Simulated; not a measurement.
All-electron atom: Cl II in [Ne] 3s2 3p3.5 3d0.5 (fractional occupations, a model configuration). Method: non-relativistic Kohn-Sham, B86b exchange with PBE correlation, spin-unpolarised, spherical densities, point nucleus; computed with a radial shooting solver on a logarithmic mesh with Libxc functionals.

Local quantities along the radius. ELF = 1/(1 + alpha^2) is the electron localisation function; alpha = (tau - tau_W)/tau_unif compares the Pauli kinetic energy density with that of the uniform gas.

r (bohr),ELF,alpha
0.004378,1.000,0.01103
0.005701,1.000,0.01171
0.007423,1.000,0.01268
0.009666,1.000,0.01406
0.01249,1.000,0.01602
0.01626,1.000,0.01908
0.02117,0.999,0.02399
0.02757,0.999,0.03235
0.0359,0.998,0.04779
0.04637,0.994,0.07795
0.06038,0.978,0.1483
0.07862,0.903,0.3282
0.1024,0.613,0.7940
0.1333,0.280,1.602
0.1722,0.259,1.690
0.2242,0.528,0.9449
0.292,0.788,0.5182
0.3802,0.861,0.4011
0.4911,0.800,0.4999
0.6395,0.356,1.346
0.8327,0.095,3.089
1.084,0.453,1.099
1.412,0.819,0.4699
1.824,0.787,0.5197
2.375,0.501,0.9975
3.092,0.097,3.050
4.026,0.010,10.00
5.243,0.003,18.61
6.773,0.001,30.86
8.819,0.000,77.26
11.48,0.000,327.0

On this mesh the ELF has minima near r = 0.15, 0.83 bohr, which separate the shells, and maxima near 0.38 (0.86), 1.6 (0.83).

Time and hardware: the run behind this needed 0.06 s of wall time on one thread of Arm Neoverse V2. The host was shared with other jobs.
